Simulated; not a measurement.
Kinetic energies: the exact non-interacting value of the Kohn-Sham orbitals and orbital-free approximations, as 100 (|E| - |E exact|)/|E exact|, negative where the magnitude is too small. Species: Ba [Xe] 6s2; Mn+ [Ar] 3d5 4s1; Li [He] 2s1. Calculated with a radial shooting solver on a logarithmic mesh with Libxc functionals: non-relativistic Kohn-Sham, PBE, spin-polarised, spherical densities, point nucleus. Every spin shell is full or empty, so the densities are truly spherical. Functionals are evaluated on that one density, not self-consistently.

functional            Ba      Mn+       Li
exact (hartree)  7883.04  1149.59  7.41580
Thomas-Fermi       -5.15    -6.61   -10.26
von Weizsacker    -59.95   -47.25    -2.71
TF + vW           +34.90   +46.13   +87.03
TF + vW/9          -0.70    -0.75    +0.55
TF + vW/5          +2.86    +3.94    +9.20
LC94               +0.04    0.00    +0.33
APBEK              +0.08    +0.10    +0.28
revAPBEK           +0.25    +0.37    +1.14
Perdew 92          -0.69    -0.74    +0.57
Thakkar            -0.64    -0.38    +0.59
Pearson            -0.92    -1.32    -4.09
PG1               +14.37   +20.32   +50.11
DePristo-Kress     -0.14    -0.07    -0.28
Ernzerhof          -0.44    -0.30    +3.36

Time and hardware: 3 timed runs behind this needed 0.15 to 0.36 s of wall time each, on one thread (processor not recorded).
